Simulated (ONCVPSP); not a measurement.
LDA (Perdew-Wang 92) ONCV dataset for phosphorus (P), scalar-relativistic all-electron reference.

P, optimised norm-conserving Vanderbilt (ONCV), made with ONCVPSP 4.0.1 (LDA (Perdew-Wang 92), scalar-relativistic). Core [He], reference 2s2 2p6 3s2 3p2.75 (charge +0.25). Waves: 2s+3s: rc 0.85 bohr, ncon 3, nbas 8, qcut 16.2 1/bohr, 3 projectors, debl 3 Ha; 2p+3p: rc 0.80 bohr, ncon 4, nbas 8, qcut 15.9 1/bohr, 2 projectors; d scattering state at 0.06 Ha: rc 0.75 bohr, ncon 4, nbas 7, qcut 13.9 1/bohr, 2 projectors, debl 1.1 Ha. Local part: polynomial inside 0.45 bohr (lpopt 3, dvloc0 -1 Ha). Core correction: Teter function, fcfact 2.5, rcfact 1.1.

All-electron outer shells of the reference configuration (LDA (PZ), scalar-relativistic, ld1.x):

```
shell  level (eV)  outermost node (bohr)  outermost maximum (bohr)
   1s    -2078.53                      –                      0.07
   2s     -175.56                   0.14                      0.42
   2p     -126.93                      –                      0.35
   3s      -16.19                   0.66                      1.56
   3p       -7.62                   0.64                      1.81
```

Question: Estimate the cutoffs (Ha) at which the residual kinetic energy of the hardest occupied pseudo-wave falls to 1 and 0.1 mHa per electron.

Answer: 110 Ha and 126 Ha.

Question: Does the potential have ghost states?

Answer: No bound ghost flagged; no localised positive-energy state flagged.

Question: Tests: 2s2 2p6 3s2 3p3; 2s2 2p6 3s2 3p2; 2s2 2p6 3s2 3p1; 2s2 2p6 3s1 3p3. Which has the largest error in its energy relative to the reference configuration, and how large is it?

Answer: 2s2 2p6 3s2 3p1, with +2.4 meV (all-electron minus pseudo) on +27.41 eV.

Timing: the ONCVPSP run behind this took 5.1 s of wall time on one thread (processor not recorded).
